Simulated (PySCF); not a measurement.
Isomers C₇H₈F₂:

A. SMILES C1(=C/F)/C(=C(\C)F)CC1
B. SMILES FC(F)C1=C[C@@H]2C[C@@H]2C1
C. `C=C/C=C\C(=C)C(F)F`
D. SMILES FC(F)[C@@]12[C@H]3C[C@@H]1[C@@H]2C3

Spectrum 1. ¹³C{¹H} NMR (computed): δ 123.2 (CH), 46.9 (C), 39.9 (CH), 36.2 (CH2), 24.1 (CH).

Spectrum 2. ¹³C{¹H} NMR (computed): δ 151.0 (C), 140.9 (CH), 139.3 (CH), 134.9 (CH), 131.4 (CH2), 130.3 (CH2), 118.9 (CH).

Spectrum 3. ¹³C{¹H} NMR (computed): δ 168.1 (C), 151.1 (CH), 123.2 (C), 118.4 (C), 24.3 (CH2), 22.1 (CH2), 19.5 (CH3).

Spectrum 4. ¹³C{¹H} NMR (computed): δ 144.5 (CH), 143.7 (C), 119.0 (CH), 38.8 (CH2), 28.0 (CH), 20.3 (CH2), 20.2 (CH).

- geometry from GFN2-xTB
- GIAO PBE0/pcSseg-1 shieldings
- code: PySCF 2.14.0 with density-fitted response routines
- averaged over atoms made equivalent by symmetry, fast rotation or ring inversion, no solvent, one conformer, relativity neglected

δ = σ(ref) − σ, references computed at the same level: TMS for ¹³C (σref 186.93). Splittings of carbon signals by F and P are missing where no couplings were computed. Shifts are as computed. Against solution values, carbons near 30 ppm lie about +3 ppm off and those near 130 ppm about +5 ppm. Of 1211 compounds with measured shifts, 218 miss one by over three times the rms of a fit or turn the order of signals round; such compounds aren't used in these exercises.

Q: Which spectrum belongs to which compound?

A: 1–D, 2–C, 3–A, 4–B.

- Spectrum 1 (D): 5 ¹³C signals; δC 123.2 is an sp3 CH bonded to 2 F; δC 46.9 is a three-membered-ring carbon.
- Spectrum 2 (C): 7 ¹³C signals; δC 151.0 is a fully substituted alkene carbon; δC 140.9 is an alkene CH.
- Spectrum 3 (A): 7 ¹³C signals; δC 151.1 is an alkene CH; δC 123.2 is a fully substituted alkene carbon.
- Spectrum 4 (B): 7 ¹³C signals; δC 144.5 is an alkene CH; δC 143.7 is a fully substituted alkene carbon.

Cost: 4 timed runs behind this (PBE0/pcSseg-1 NMR shielding; inputs of 17 atoms) took 22 s to 1.9 min of wall time each, on one thread of various Arm Neoverse and Intel Xeon processors (where recorded). Some hosts were shared with other jobs, which can slow a run.
